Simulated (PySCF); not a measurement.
# Lu(HCS2)3 at several levels of theory

Computed with PySCF 2.14.0 (density fitting, no spin-orbit coupling) at the geometry relaxed with PBE0:

```xyz
13
Lu(HCS2)3 (singlet in the valence; each metal's 4f electrons, 14 of them, lie in its core potential, out of spins and levels)
Lu    0.0000    0.0000    0.0000
S     2.2723   -0.6778    1.3508
S     2.2723    0.6778   -1.3508
C     3.0149    0.0000    0.0000
H     4.1171    0.0000    0.0000
S    -0.5492    2.3068    1.3508
S    -1.7231    1.6290   -1.3508
C    -1.5074    2.6110    0.0000
H    -2.0585    3.5656    0.0000
S    -1.7231   -1.6290    1.3508
S    -0.5492   -2.3068   -1.3508
C    -1.5075   -2.6110    0.0000
H    -2.0586   -3.5655    0.0000
```

```tsv
level	basis	state	HOMO (eV)	gap (eV)	charge on Lu1 (e)	population of f-type functions on Lu1 (polarisation alone where 4f lies in the core)	dipole about the centre of mass (D)	largest force component (eV/Å)
PBE0	Lu lcecp-1-SVP with ECP60, S def2-SVP, C def2-SVP, H def2-SVP	singlet	-7.56	4.68	1.02	0.04	0.00	0.03
revPBE	the same	singlet	-6.42	2.85	0.92	0.03	0.00	0.66
BP86	the same	singlet	-6.53	2.82	0.79	0.03	0.00	0.59
TPSS	the same	singlet	-6.61	3.01	0.99	0.03	0.00	0.49
PBE0	Lu lcecp-1-TZVP with ECP60, S def2-TZVP, C def2-TZVP, H def2-TZVP	singlet	-7.52	4.67	0.99	0.05	0.00	0.36
```

In the lcecp rows the 4f levels are missing from HOMO and gap, and the state counts the valence alone.

Charges are Mulliken's, which hang on the basis. The relaxation used the grid (50, 194), these runs (75, 302) or, all-electron (x2c bases, spin-free X2C Hamiltonian), (99, 590).

Task: What does PBE with Lu lcecp-1-SVP with ECP60, S def2-SVP, C def2-SVP, H def2-SVP give here?

Result: state singlet, HOMO (eV) -6.44, gap (eV) 2.81, charge on Lu1 (e) 0.80, population of f-type functions on Lu1 (polarisation alone where 4f lies in the core) 0.03, dipole about the centre of mass (D) 0.00, largest force component (eV/Å) 0.50. Time: 22 s on 4 threads of Arm Neoverse N1, on a shared host, from an already converged density.

In the first row's basis the gap widens with exact exchange: 2.8 to 3.0 eV for PBE, BP86, revPBE, TPSS (none); 4.7 eV for PBE0 (a fixed share).

An lcecp potential fixes the number of 4f electrons, so in runs with it no electron can move into or out of that shell.
